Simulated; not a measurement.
`CO[SiH](F)Cl` + `O[SiH3]` → `F[SiH](Cl)O[SiH3]` + CH₃OH at 600 K and 1 bar (ligand exchange at the Si–O bond).

Gas-phase electronic energies from the program, PBE0-D4/def2-TZVP geometries. CBS: MP2 limit from def2 TZ/QZ plus the TZ coupled-cluster correction, frozen cores. This one scheme is used for every species. Each species was taken in one conformer, which may not be the lowest.

```json
{"species": "`CO[SiH](F)Cl`", "CCSD(T)/CBS energy (Eh)": "-964.44325", "H − E (kJ/mol)": "204.8", "S (J/(mol·K))": "431.8"}
{"species": "`O[SiH3]`", "CCSD(T)/CBS energy (Eh)": "-366.69042", "H − E (kJ/mol)": "135.7", "S (J/(mol·K))": "307.9"}
{"species": "`F[SiH](Cl)O[SiH3]`", "CCSD(T)/CBS energy (Eh)": "-1215.52253", "H − E (kJ/mol)": "178.2", "S (J/(mol·K))": "475.1"}
{"species": "CH₃OH", "CCSD(T)/CBS energy (Eh)": "-115.61712", "H − E (kJ/mol)": "163.6", "S (J/(mol·K))": "277.3"}
```

H − E and S are ideal-gas, rigid-rotor, harmonic terms from PBE0-D4/def2-TZVP, for one conformer and one mirror image of each species. 1 Eh = 2625.50 kJ/mol, R = 8.31446 J/(mol·K).

Q: By hand: ΔE, ΔH, ΔS and ΔG.

A: ΔE = (-1215.52253) + (-115.61712) − (-964.44325) − (-366.69042) = -0.00598 Eh = -15.7 kJ/mol. Δ(H − E) = 178.2 + 163.6 − 204.8 − 135.7 = 1.3, so ΔH = -14.4 kJ/mol. ΔS = 475.1 + 277.3 − 431.8 − 307.9 = 12.7 J/(mol·K). ΔG = -14.4 − 600 × (12.7)/1000 = -22.0 kJ/mol.

Q: By hand: the equilibrium constant, and the temperature at which ΔG would vanish if ΔH and ΔS stayed fixed.

A: log₁₀ K = −ΔG/(RT ln 10) = 1.9. ΔH and −TΔS have one sign here, so there is no such temperature.

TΔS isn't small against ΔH here. A doubt of 5 kJ/mol in ΔE shifts log₁₀ K by 0.4 here. Other conformers and mirror images would add mixing entropy, several J/(mol·K) or more a flexible species. Modes under 60 cm⁻¹, often nearly free rotors, make the harmonic entropy too high. These are equilibria of isolated gas molecules and say nothing of rates. Largest T1 diagnostic: 0.011 (customary marks: 0.02 for closed shells, 0.045 for open ones).

ΔS is within the doubt of such terms, so its sign, and with it that verdict, could turn.

Wall-clock times of runs on species here (6 to 9 atoms): PBE0-D4/def2-TZVP relaxation (4 runs), 6 to 85 s each; PBE0-D4/def2-TZVP vibrational analysis (4 runs), 22 s to 1.8 min each. They ran on 2 to 4 threads of Arm Neoverse V2 or Intel Xeon 6975P-C (where recorded). Some hosts were shared with other jobs. The program was a development build.
